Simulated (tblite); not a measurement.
Compound: C6H8NSi (doublet state).
Atom-mapped SMILES: `[CH:1]#[C:2][CH2:3][C@@H:4]([CH3:5])[SiH:6][C:7]#[N:8]` (hydrogens: H9 on C1; H10, H11 on C3; H12 on C4; H13, H14, H15 on C5; H16 on Si6)
Bond orders are those of one Lewis drawing.

Computed with GFN2-xTB (tblite), gas phase: L-BFGS steps from a force-field or distance-geometry start until the largest atomic force falls under 0.01 eV/Å.

Step 33: E = -582.1124 eV
```
atom  x, y, z in Å  |  force x, y, z in eV/Å
C1     -2.6877    0.7042   -1.6411    0.040  -0.030   0.004
C2     -1.7947    0.0380   -1.2016   -0.038   0.001  -0.026
C3     -0.7380   -0.7582   -0.6115   -0.025   0.014  -0.015
C4     -0.1351   -0.0622    0.6209   -0.010  -0.059   0.019
C5      0.7851   -1.0348    1.3611    0.014  -0.017   0.009
Si6     0.7922    1.5247    0.1230   -0.011   0.014   0.019
C7      2.1421    1.1870   -1.0652    0.028  -0.002  -0.026
N8      2.9254    1.0182   -1.8967   -0.004  -0.009  -0.013
H9     -3.4688    1.2679   -2.0590    0.047  -0.006   0.028
H10     0.0420   -0.9360   -1.3602   -0.032  -0.009   0.017
H11    -1.1518   -1.7309   -0.3192    0.000   0.039  -0.014
H12    -0.9580    0.1984    1.2974   -0.012   0.029  -0.015
H13     1.5962   -1.3683    0.7153   -0.007   0.007   0.001
H14     1.2227   -0.5722    2.2441   -0.012   0.014  -0.010
H15     0.2216   -1.9113    1.6842    0.040   0.007  -0.005
H16     1.1991    2.4446    1.1741   -0.017   0.007   0.027
```

Step 34: E = -582.1128 eV
```
atom  x, y, z in Å  |  force x, y, z in eV/Å
C1     -2.6840    0.7082   -1.6392    0.023  -0.022  -0.009
C2     -1.7936    0.0374   -1.2024   -0.016  -0.011  -0.005
C3     -0.7380   -0.7594   -0.6119   -0.013   0.012  -0.005
C4     -0.1343   -0.0645    0.6207   -0.011  -0.020   0.011
C5      0.7860   -1.0353    1.3615    0.018  -0.013   0.006
Si6     0.7915    1.5239    0.1240   -0.002   0.012   0.006
C7      2.1406    1.1852   -1.0657    0.017   0.005  -0.017
N8      2.9202    1.0147   -1.9003   -0.005  -0.009  -0.007
H9     -3.4632    1.2729   -2.0586    0.036   0.001   0.025
H10     0.0417   -0.9372   -1.3605   -0.023  -0.013   0.010
H11    -1.1509   -1.7317   -0.3184   -0.010   0.029  -0.019
H12    -0.9569    0.1960    1.2970   -0.025   0.031  -0.007
H13     1.5985   -1.3665    0.7176    0.006  -0.010  -0.020
H14     1.2232   -0.5730    2.2444   -0.016   0.027   0.008
H15     0.2225   -1.9113    1.6836    0.035  -0.018   0.003
H16     1.1892    2.4495    1.1738   -0.013   0.000   0.020
```

Step 35: E = -582.1131 eV
```
atom  x, y, z in Å  |  force x, y, z in eV/Å
C1     -2.6814    0.7105   -1.6383    0.004  -0.009  -0.020
C2     -1.7931    0.0365   -1.2031    0.009  -0.020   0.013
C3     -0.7382   -0.7599   -0.6122    0.002   0.004   0.008
C4     -0.1341   -0.0663    0.6208   -0.008   0.018   0.003
C5      0.7868   -1.0358    1.3619    0.014  -0.005   0.001
Si6     0.7910    1.5235    0.1249    0.007   0.004  -0.005
C7      2.1398    1.1842   -1.0661    0.001   0.011  -0.003
N8      2.9170    1.0123   -1.9028   -0.005  -0.008  -0.003
H9     -3.4590    1.2761   -2.0579    0.019   0.013   0.016
H10     0.0411   -0.9382   -1.3605   -0.011  -0.014   0.000
H11    -1.1505   -1.7317   -0.3183   -0.021   0.010  -0.016
H12    -0.9568    0.1951    1.2966   -0.027   0.026  -0.002
H13     1.6000   -1.3655    0.7187    0.013  -0.017  -0.028
H14     1.2232   -0.5730    2.2446   -0.016   0.030   0.015
H15     0.2239   -1.9115    1.6833    0.030  -0.037   0.010
H16     1.1827    2.4527    1.1741   -0.011  -0.006   0.013
```

Step 36: E = -582.1134 eV
```
atom  x, y, z in Å  |  force x, y, z in eV/Å
C1     -2.6789    0.7122   -1.6379   -0.011   0.002  -0.027
C2     -1.7927    0.0355   -1.2035    0.028  -0.021   0.024
C3     -0.7383   -0.7603   -0.6123    0.014  -0.006   0.019
C4     -0.1340   -0.0676    0.6211   -0.002   0.043  -0.003
C5      0.7879   -1.0363    1.3623    0.006   0.005  -0.005
Si6     0.7906    1.5233    0.1255    0.014  -0.004  -0.012
C7      2.1391    1.1836   -1.0667   -0.012   0.015   0.009
N8      2.9141    1.0099   -1.9052   -0.005  -0.007  -0.001
H9     -3.4549    1.2793   -2.0569    0.001   0.023   0.006
H10     0.0403   -0.9394   -1.3604    0.003  -0.013  -0.008
H11    -1.1506   -1.7314   -0.3186   -0.029  -0.010  -0.010
H12    -0.9571    0.1949    1.2962   -0.021   0.017   0.000
H13     1.6015   -1.3650    0.7192    0.012  -0.016  -0.026
H14     1.2229   -0.5725    2.2451   -0.014   0.026   0.014
H15     0.2258   -1.9126    1.6833    0.027  -0.043   0.013
H16     1.1767    2.4554    1.1747   -0.009  -0.012   0.006
```

Q: Estimate the geometry and energy of step 37. (The exact step hangs on the optimiser's Hessian estimate; all steps are aligned on step 36, rigid shifts and turns removed.)

A: E = -582.1137 eV, largest force 0.048 eV/Å
```
atom  x, y, z in Å  |  force x, y, z in eV/Å
C1     -2.6755    0.7140   -1.6378   -0.018   0.009  -0.028
C2     -1.7919    0.0342   -1.2036    0.034  -0.010   0.029
C3     -0.7382   -0.7610   -0.6122    0.022  -0.016   0.023
C4     -0.1339   -0.0686    0.6214    0.003   0.048  -0.005
C5      0.7892   -1.0371    1.3627   -0.004   0.015  -0.008
Si6     0.7902    1.5234    0.1259    0.015  -0.012  -0.013
C7      2.1380    1.1833   -1.0676   -0.019   0.017   0.017
N8      2.9104    1.0067   -1.9078   -0.006  -0.004   0.003
H9     -3.4497    1.2837   -2.0556   -0.015   0.030  -0.004
H10     0.0394   -0.9411   -1.3605    0.016  -0.012  -0.011
H11    -1.1513   -1.7313   -0.3190   -0.032  -0.027   0.001
H12    -0.9578    0.1951    1.2957   -0.009   0.007  -0.001
H13     1.6037   -1.3648    0.7194    0.004  -0.007  -0.016
H14     1.2222   -0.5714    2.2459   -0.012   0.015   0.006
H15     0.2287   -1.9146    1.6834    0.027  -0.034   0.012
H16     1.1690    2.4584    1.1755   -0.006  -0.018  -0.003
```

The energy changes by -0.0003 eV. The first-order estimate −F·Δx gives -0.0005 eV and the mean of the old and new forces, exact on a quadratic surface, -0.0003 eV. The step makes an angle of 74° with the force vector and moves no atom by more than 0.008 Å.

The cost below is that of the whole relaxation. The run took 0.49 s wall on Arm Neoverse V2, one thread, no GPU (shared host).
